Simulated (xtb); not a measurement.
xtb input (GFN-FF):

```bash
xtb mol.xyz --gfnff --opt tight --chrg 1 --uhf 0
```
mol.xyz:
```
7

B     -0.90730345     0.04199277     0.14662931
N      0.62442962    -0.02740366    -0.08697627
H     -1.46648053    -0.99335258     0.13677938
H     -1.35643073     1.12122059     0.27976230
H      1.13568617     0.78140953     0.27901682
H      1.05104701    -0.88334531     0.28242983
H      0.80168792    -0.04407040    -1.10230100
```

Output:

```
           -------------------------------------------------
          |                Calculation Setup                |
           -------------------------------------------------

          ==================== Thresholds ====================
          CN  :   150.00000
          rep :   500.00000
          disp:  2500.00000
          HB1 :   250.00000
          HB2 :   450.00000

          Pauling EN used:
          Z : 1  EN :  2.20
          Z : 5  EN :  2.04
          Z : 7  EN :  3.04
          electric field strengths (au): 0.000

           -------------------------------------------------
          |           Force Field Initialization            |
           -------------------------------------------------

          distances ...
          ----------------------------------------
          generating topology and atomic info file ...
          pair mat ...
          computing topology distances matrix with Floyd-Warshall algo ...
          making topology EEQ charges ...
          #fragments for EEQ constrain: 1
          ----------------------------------------
          generating topology and atomic info file ...
          pair mat ...
          computing topology distances matrix with Floyd-Warshall algo ...
          making topology EEQ charges ...
          #fragments for EEQ constrain: 1
          rings ...
          # BATM   12
          # H in HB   5
          doing iterative Hueckel for 1 subsystem(s) ...

  atom   neighbors  erfCN metchar sp-hybrid imet pi  qest     coordinates
    1  B       3    2.75   0.03         2    0    0   0.144   -1.714555    0.079355    0.277089
    2  N       4    3.49   0.00         3    0    0  -0.353    1.180001   -0.051785   -0.164361
    3  H       1    0.96   0.01         0    0    0   0.181   -2.771247   -1.877164    0.258476
    4  H       1    0.96   0.01         0    0    0   0.181   -2.563283    2.118800    0.528674
    5  H       1    0.98   0.00         0    0    0   0.282    2.146136    1.476650    0.527265
    6  H       1    0.98   0.00         0    0    0   0.282    1.986191   -1.669281    0.533715
    7  H       1    0.98   0.00         0    0    0   0.282    1.514971   -0.083281   -2.083047

          #atoms :   7
          #bonds :   6
          #angl  :   9
          #tors  :   6
          #nmol  :   1
          #optfrag :   1
           -------------------------------------------------
          |                   G F N - F F                   |
          |          A general generic force-field          |
          |                  Version 1.0.3                  |
           -------------------------------------------------
          Number of HB bonds (bound hydrogen)     0
[...]
 model hessian                  ...        0 min,  0.000 sec (  8.887%)
 ANC generation                 ...        0 min,  0.000 sec ( 11.785%)
 coordinate transformation      ...        0 min,  0.000 sec (  1.859%)
 single point calculation       ...        0 min,  0.000 sec ( 22.495%)
 optimization log               ...        0 min,  0.000 sec ( 13.679%)
 hessian update                 ...        0 min,  0.000 sec (  1.784%)
 rational function              ...        0 min,  0.000 sec ( 19.081%)

================
 final structure:
================
7
 xtb: 6.7.1
B           -0.84362712351482        0.03235871729143        0.21833474379706
N            0.62895565903060       -0.03048282281737       -0.10430246892045
H           -1.51690567546524       -0.94763385281471        0.12266874579796
H           -1.40448670551354        1.08492120349941        0.24660557391882
H            1.14207176220993        0.76790063794391        0.28458136989168
H            1.06679751279942       -0.87383887292875        0.28175411999029
H            0.80983058045366       -0.03677407017392       -1.11430171447536

 Bond Distances (Angstroems)
 ---------------------------
B1-N2=1.5088         B1-H3=1.1928         B1-H4=1.1930         N2-B1=1.5088         N2-H5=1.0256         N2-H6=1.0257
N2-H7=1.0261         H3-B1=1.1928         H4-B1=1.1930         H5-N2=1.0256         H6-N2=1.0257         H7-N2=1.0261
 B  H  Rav=1.1929 sigma=0.0001  Rmin=1.1928  Rmax=1.1930     2
 N  H  Rav=1.0258 sigma=0.0002  Rmin=1.0256  Rmax=1.0261     3
 N  B  Rav=1.5088 sigma=0.0000  Rmin=1.5088  Rmax=1.5088     1

 selected bond angles (degree)
 --------------------
H3-B1-N2=119.97                H4-B1-N2=120.04                H4-B1-H3=117.48                H5-N2-B1=112.01
H6-N2-B1=111.74                H6-N2-H5=106.49                H7-N2-B1=112.51                H7-N2-H5=106.85
H7-N2-H6=106.87

 selected dihedral angles (degree)
 ---------------------------------
H5-N2-B1-H3=197.71            H5-N2-B1-H4= 36.13            H6-N2-B1-H3=317.09            H6-N2-B1-H4=155.52
H7-N2-B1-H3= 77.32            H7-N2-B1-H4=275.74
           -------------------------------------------------
          |                Final Singlepoint                |
           -------------------------------------------------
         :::::::::::::::::::::::::::::::::::::::::::::::::::::
         ::                     SUMMARY                     ::
         :::::::::::::::::::::::::::::::::::::::::::::::::::::
         :: total energy               0.554346540024 Eh    ::
         :: gradient norm              0.000213730885 Eh/a0 ::
         ::.................................................::
         :: bond energy               -0.860876717782 Eh    ::
         :: angle energy               0.001491787069 Eh    ::
         :: torsion energy             0.000540341301 Eh    ::
         :: repulsion energy           0.031787545385 Eh    ::
         :: electrostat energy         1.382519124704 Eh    ::
         :: dispersion energy         -0.001115016116 Eh    ::
         :: HB energy                  0.000000000000 Eh    ::
         :: XB energy                  0.000000000000 Eh    ::
         :: bonded atm energy         -0.000000524537 Eh    ::
         :: external energy            0.000000000000 Eh    ::
         :: add. restraining           0.000000000000 Eh    ::
         :: total charge               1.000000000000 e     ::
         :::::::::::::::::::::::::::::::::::::::::::::::::::::

           -------------------------------------------------
          |                Property Printout                |
           -------------------------------------------------

molecular dipole:
                 x           y           z       tot (Debye)
 q only:       -0.090       0.002      -0.024       0.236
           -------------------------------------------------
          |                Geometry Summary                 |
           -------------------------------------------------

      molecular mass/u    :       29.8574350
   center of mass at/Å    :       -0.0071272      -0.0027665       0.0240938
  moments of inertia/u·Å² :        0.4867888E+01   0.2282765E+02   0.2487449E+02
rotational constants/cm⁻¹ :        0.3463028E+01   0.7384742E+00   0.6777075E+00

 * 6 selected distances

     #   Z          #   Z                                           value/Å
     1   5 B        2   7 N                                       1.5088222 (max)
     1   5 B        3   1 H                                       1.1928293
     1   5 B        4   1 H                                       1.1930007
     2   7 N        5   1 H                                       1.0256389 (min)
     2   7 N        6   1 H                                       1.0256680
     2   7 N        7   1 H                                       1.0260867

 * 3 distinct bonds (by element types)

   Z      Z             #   av. dist./Å        max./Å        min./Å
   1 H    5 B           2     1.1929150     1.1930007     1.1928293
   1 H    7 N           3     1.0257979     1.0260867     1.0256389
   5 B    7 N           1     1.5088222     1.5088222     1.5088222
Note: The following floating-point exceptions are signalling: IEEE_UNDERFLOW_FLAG IEEE_DENORMAL
normal termination of xtb

optimized geometry written to: xtbopt.xyz

           -------------------------------------------------
          | TOTAL ENERGY                0.554346540024 Eh   |
          | GRADIENT NORM               0.000213730885 Eh/α |
           -------------------------------------------------
########################################################################
[WARNING] Runtime exception occurred
-1- gfnff_setup: Could not read topology file.
########################################################################

------------------------------------------------------------------------
------------------------------------------------------------------------
 total:
 SCF:
 ANC optimizer:
```

It need not be the lowest isomer of its formula.
